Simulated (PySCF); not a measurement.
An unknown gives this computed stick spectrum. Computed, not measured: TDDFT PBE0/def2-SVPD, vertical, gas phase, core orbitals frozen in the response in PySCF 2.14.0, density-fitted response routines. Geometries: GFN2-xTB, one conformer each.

| state | E (eV) | f |
| --- | --- | --- |
| S1 | 6.04 | 0.228 |
| S2 | 6.42 | 0.014 |
| S3 | 6.79 | 0.232 |
| S4 | 7.09 | 0.023 |
| S5 | 7.16 | 0.0049 |
| S6 | 7.29 | 0.093 |

Triplets computed (Tamm–Dancoff): 4.26, 4.48 eV.

Question: Which structure fits? All have the formula C7H12.
A. `C[C@@H]1[C@H]2CCC[C@@H]12`
B. `C=C1C[C@@]1(C)CC`
C. `C=CCC=C(C)C`
D. `C#CC[C@@H](C)CC`

Answer: C. Its S1, at 6.04 eV, is the lowest among the candidates; the nearest of the others has S1 at 6.33 eV. S1 is HOMO→LUMO (90%). Löwdin shares by element: HOMO carbon 73% or more (atoms not listed hold the other 27%); LUMO carbon 68% or more (atoms not listed hold the other 32%). At the same level the other candidates give, for their lowest levels:
- `C=C1C[C@@]1(C)CC`: 6.33 eV (f 0.001); 6.93 eV (f 0.005); 7.06 eV (f 0.029); 7.34 eV (f 0.428); 7.36 eV (f 0.054); T1 4.46 eV; HOMO -7.40, LUMO 0.32 eV
- `C#CC[C@@H](C)CC`: 6.69 eV (f 0.000); 6.94 eV (f 0.004); 6.98 eV (f 0.001); 7.44 eV (f 0.016); 7.45 eV (f 0.024); T1 5.44 eV; HOMO -7.71, LUMO 0.65 eV
- `C[C@@H]1[C@H]2CCC[C@@H]12`: 7.28 eV (f 0.008); 7.30 eV (f 0.001); 7.56 eV (f 0.000); 7.57 eV (f 0.012); 7.84 eV (f 0.015); T1 7.18 eV; HOMO -7.51, LUMO 0.88 eV

The values belong to the conformer `[CH2:1]=[CH:2][CH2:3][CH:4]=[C:5]([CH3:6])[CH3:7]`: C1–C2–C3–C4 -117°, C2–C3–C4–C5 -108°.

Cost: 4 timed runs behind this (TDDFT PBE0/def2-SVPD; inputs of 19 atoms) took 44 to 93 s of wall time each, on one thread of Arm Neoverse V1 or Arm Neoverse V2 (where recorded). Some hosts were shared, so the times are rough.
